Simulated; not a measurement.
`C=[CH][Al]([F])[F]` + HCl → `[F][Al]([F])[Cl]` + ethylene  (ligand exchange at the Al–C bond)

Computed with an electronic-structure code on PBE0-D4/def2-TZVP structures; ΔE is electronic, products minus reactants. CBS: MP2 limit from def2 TZ/QZ plus the TZ coupled-cluster correction, frozen cores. This one scheme is used for every species. DFT in def2-TZVPP. Each species was taken in one conformer, which may not be the lowest.

`C=[CH][Al]([F])[F]`:

Cartesian coordinates in Å:
```
C -0.268 0.873 -1.061
C -0.681 0.130 -0.032
Al 0.573 -0.878 1.008
F 0.126 -1.808 2.284
F 2.171 -0.828 0.628
H 0.780 0.933 -1.345
H -0.954 1.457 -1.671
H -1.747 0.122 0.189
```

HCl:

Z-matrix (Å, degrees):
```
Cl
H 1 1.279
```

`[F][Al]([F])[Cl]`:

```xyz
4

F     1.331    0.582   -0.853
Al    0.069   -0.060   -0.044
F    -0.073   -1.682    0.041
Cl   -1.326    1.160    0.857
```

`C=C`:

```xyz
6

C    -0.089   -0.652   -0.072
C     0.089    0.652    0.072
H    -0.149   -1.316    0.783
H    -0.181   -1.109   -1.051
H     0.149    1.316   -0.783
H     0.181    1.109    1.051
```

CCSD(T)/CBS gives -139.4 kJ/mol.

(1) Another level gave -131.8 kJ/mol. Which?
A. BLYP-D4/def2-TZVPP
B. BHLYP/def2-TZVPP
C. PBE0/def2-TZVPP
D. HF/def2-TZVPP

Largest T1 diagnostic among the species: 0.013.

Answers

(1) A. BLYP-D4 -131.8, BHLYP -143.8, PBE0 -136.2, HF/def2-TZVPP -152.1 kJ/mol.

From BLYP to BHLYP (50 % exact exchange), in def2-TZVPP and without D4, ΔE moves by −9.3 kJ/mol. In def2-TZVPP, CCSD(T) changes the Hartree–Fock value by +16.3 kJ/mol (the triples alone add +2.1 kJ/mol) and MP2 changes it by +12.8 kJ/mol.

CCSD(T)/CBS has its own doubt, a few kJ/mol and more with outer-core shells, so smaller differences from it don't rank the levels.

Wall times of runs on species here (2 to 8 atoms): BLYP-D4/def2-TZVPP single point (4 runs), 0.2 to 1.9 s each; PBE0-D4/def2-TZVPP single point (4 runs), 0.2 to 3 s each; CCSD(T)/def2-TZVPP single point (4 runs), 0.25 to 84 s each; PBE0-D4/def2-TZVP relaxation (4 runs), 0.65 to 22 s each; PBE0-D4/def2-TZVP vibrational analysis (4 runs), 1.5 s to 1.9 min each. They ran on 2 to 4 threads of AMD EPYC 7R13 or Arm Neoverse V1 (where recorded). Some hosts were shared, so the times are rough. The program was a development build.
